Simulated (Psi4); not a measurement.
A dimer, ClF ··· C6H6 (SMILES FCl and c1ccccc1); the first 2 atoms form monomer A.

```
14

F      0.8205     0.0000     0.0000
Cl    -0.8205     0.0000     0.0000
C     -1.3042    -1.4375     3.1166
C     -0.0391    -0.8733     3.2367
C      0.1059     0.5091     3.2734
C     -1.0147     1.3279     3.1900
C     -2.2799     0.7636     3.0698
C     -2.4249    -0.6188     3.0332
H     -1.4166    -2.5138     3.0881
H      0.8335    -1.5107     3.3017
H      1.0911     0.9478     3.3669
H     -0.9023     2.4042     3.2185
H     -3.1524     1.4010     3.0049
H     -3.4101    -1.0575     2.9397
```

Problem. What interaction energy does SAPT0/jun-cc-pVDZ, frozen core (Psi4) give, and which attractive term is the largest?

Solution. Total -0.61 kcal/mol: electrostatics -3.46, exchange 7.30, induction -0.80, dispersion -3.66. The most attractive term is dispersion.
